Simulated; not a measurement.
Ionisation of the mendelevium ion Md2+, [Rn] 5f13, to [Rn] 5f12 as the strength of local exchange is varied. Method: Dirac Kohn-Sham, Slater X-alpha exchange (alpha = 2/3 is LDA exchange), no correlation, spin-unpolarised, spherical densities, finite nucleus; open shells are shared between the two j in proportion to 2j + 1; Fermi nuclear charge, rms radius 5.89 fm (estimated from 0.836 A^(1/3) + 0.57 fm); computed with a radial shooting solver on a logarithmic mesh with Libxc functionals.

| alpha | E(Md2+) (hartree) | exchange (hartree) | IE (eV) | -e of the level emptied (eV) | <r> of it (bohr) |
|---|---|---|---|---|---|
| 0.564 | -35698.6814 | -458.4296 | 23.743 | 15.673 (5f7/2) | 1.133 |
| 0.667 | -35782.5073 | -543.5165 | 26.217 | 17.848 (5f7/2) | 1.107 |
| 0.724 | -35828.9869 | -590.7832 | 27.645 | 19.119 (5f7/2) | 1.094 |
| 0.877 | -35954.0667 | -718.2890 | 31.674 | 22.747 (5f7/2) | 1.062 |
| 0.946 | -36010.6268 | -776.0923 | 33.582 | 24.484 (5f7/2) | 1.049 |
| 0.975 | -36034.4266 | -800.4421 | 34.400 | 25.231 (5f7/2) | 1.043 |

NIST Atomic Spectra Database: 24.3 +/- 0.4 eV (semi-empirical). The Delta-SCF value meets it near alpha = 0.59. Spin polarisation and multiplet splitting are left out, so open shells lie too high by an amount that depends on their filling. Sharing an open shell by 2j + 1 raises it above the true ground level by a part of the spin-orbit splitting, which enters the differences from NIST.

Beside tabulated values, note that spin-unpolarised runs miss the spin-polarisation part of the exchange energy of open shells.

Run times: 12 timed runs behind this took 0.2 to 0.22 s of wall time each (median 0.21 s), on one thread (processor not recorded).
